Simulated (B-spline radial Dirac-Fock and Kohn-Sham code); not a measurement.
Core and valence levels of Cf⁵⁹⁺

System: Cf⁵⁹⁺, configuration [Kr] 4d3; nuclear rms radius 5.8435 fm (A = 251).

Input of the calculation (task.json; shells as n, l, electrons):

```json
{"items": [{
  "Z": 98,
  "q": 59,
  "cfg": [[1, 0, 2], [2, 0, 2], [2, 1, 6], [3, 0, 2], [3, 1, 6], [3, 2, 10], [4, 0, 2], [4, 1, 6], [4, 2, 3]],
  "A": 251,
  "rrms": 5.8435,
  "do": ["binding"]
}]}
```

Command: `python xray_run.py task.json out`

Level of theory: relaxed Dirac-Fock hole states (ΔSCF) with Breit and QED corrections and a finite nucleus; an atomic code on a B-spline grid. No correlation. Energies are counted from the vacuum level.

All terms are in eV, carry their sign (relaxation lowers the binding energy) and add up to the binding energy; ⟨r⟩ is the mean radius of the orbital in the initial state.

| subshell | −ε (Koopmans) | relaxation | Gaunt | retardation | QED | binding energy | ⟨r⟩ (bohr) |
| --- | --- | --- | --- | --- | --- | --- | --- |
| K | 139364.0 | -71.47 | -669.18 | 65.81 | -321.72 | 138367.5 | 0.012 |
| L1 | 29600.5 | -28.64 | -86.26 | 7.07 | -55.66 | 29437.0 | 0.051 |
| L2 | 28701.3 | -34.55 | -141.84 | 12.62 | -6.23 | 28531.3 | 0.041 |
| L3 | 23423.2 | -27.63 | -87.36 | 21.28 | -7.72 | 23321.7 | 0.052 |
| M1 | 10096.8 | -7.30 | -19.39 | 1.76 | -13.42 | 10058.4 | 0.132 |
| M2 | 9696.3 | -8.44 | -30.75 | 2.34 | -1.95 | 9657.5 | 0.123 |
| M3 | 8411.0 | -6.47 | -18.89 | 4.77 | -2.25 | 8388.1 | 0.142 |
| M4 | 7804.0 | -8.69 | -14.00 | 1.38 | 0.83 | 7783.5 | 0.122 |
| M5 | 7553.2 | -7.93 | -10.17 | 1.52 | 0.23 | 7536.8 | 0.127 |
| N1 | 4713.2 | -1.10 | -6.50 | 0.70 | -4.39 | 4701.9 | 0.267 |
| N2 | 4522.4 | -1.27 | -9.93 | 0.85 | -0.61 | 4511.4 | 0.262 |
| N3 | 4096.4 | -0.96 | -6.16 | 1.71 | -0.76 | 4090.2 | 0.289 |
| N4,5 | 3784.4 | -1.06 | -3.62 | 0.64 | 0.13 | 3780.5 | 0.283 |

For the deepest level, K (1s), the Breit terms make up -0.436 % of the binding energy, QED -0.233 % and orbital relaxation -0.052 %.

Going to the tabulated ground configuration of the next ion removes an electron from N4,5 (4d), computed at 3780.5 eV. NIST lists 3828 ± 7 eV as the ionisation energy of this species (theoretical), +47.48 eV from the computed value. Where a p, d or f shell is open in either ion the computed value averages over both j values and all terms, while the table refers to the lowest levels; that difference holds spin-orbit splitting (largest in heavy or highly charged ions), term energies where several electrons share open shells, and correlation, and it can reach 10 % or more.
